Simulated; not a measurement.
Rf4+, 100 electrons, occupied as [Hg] 5f14 6p5 6f1 (not the ground configuration).

All-electron calculation, scalar-relativistic Kohn-Sham, r2SCAN, spin-unpolarised, spherical densities, finite nucleus; meta-GGA in the generalised Kohn-Sham scheme; Fermi nuclear charge, rms radius 5.95 fm (estimated from 0.836 A^(1/3) + 0.57 fm). Program: a radial shooting solver on a logarithmic mesh with Libxc functionals.

Energy parts (eV):
part                       energy
total                 -1046569.74
kinetic                1309097.78
electron-nucleus      -2716701.70
Hartree                 377116.28
exchange-correlation    -16082.09

Orbitals (lengths in bohr, moments of r in powers of bohr; r(max) is where P^2 peaks):
\begin{tabular}{lrrrrr}
orbital & occ. & eigenvalue (eV) & <r^2> & <r^4> & r(max) \\ \hline
1s & 2 & -157856.7 & 0.0001811 & 9.869e-08 & 0.006350 \\
2s & 2 & -31099.82 & 0.002659 & 0.00001262 & 0.03946 \\
2p & 6 & -24511.84 & 0.002577 & 0.00001339 & 0.03520 \\
3s & 2 & -8202.278 & 0.01711 & 0.0004442 & 0.1129 \\
3p & 6 & -6417.493 & 0.01948 & 0.0005949 & 0.1190 \\
3d & 10 & -5154.091 & 0.01646 & 0.0004709 & 0.09809 \\
4s & 2 & -2278.874 & 0.07708 & 0.008461 & 0.2502 \\
4p & 6 & -1697.851 & 0.09362 & 0.01269 & 0.2737 \\
4d & 10 & -1213.926 & 0.1011 & 0.01554 & 0.2762 \\
4f & 14 & -738.1286 & 0.09410 & 0.01516 & 0.2353 \\
5s & 2 & -576.5333 & 0.3106 & 0.1343 & 0.5064 \\
5p & 6 & -389.3284 & 0.4051 & 0.2325 & 0.5702 \\
5d & 10 & -220.0062 & 0.5379 & 0.4318 & 0.6319 \\
5f & 14 & -64.6572 & 0.9991 & 1.840 & 0.7391 \\
6s & 2 & -125.1967 & 1.428 & 2.884 & 1.046 \\
6p & 5 & -79.1267 & 2.177 & 6.843 & 1.264 \\
6f & 1 & -18.1794 & 14.91 & 324.6 & 3.277 \\
\end{tabular}

The highest occupied level is 6f at -18.179 eV. Summed over all electrons, <r^2> = 54.45 bohr^2, which gives a Langevin (diamagnetic) susceptibility term of -43.1 x 10^-6 cm^3/mol.

Cost: the calculation behind this took 0.24 s of wall time on one thread (processor not recorded).
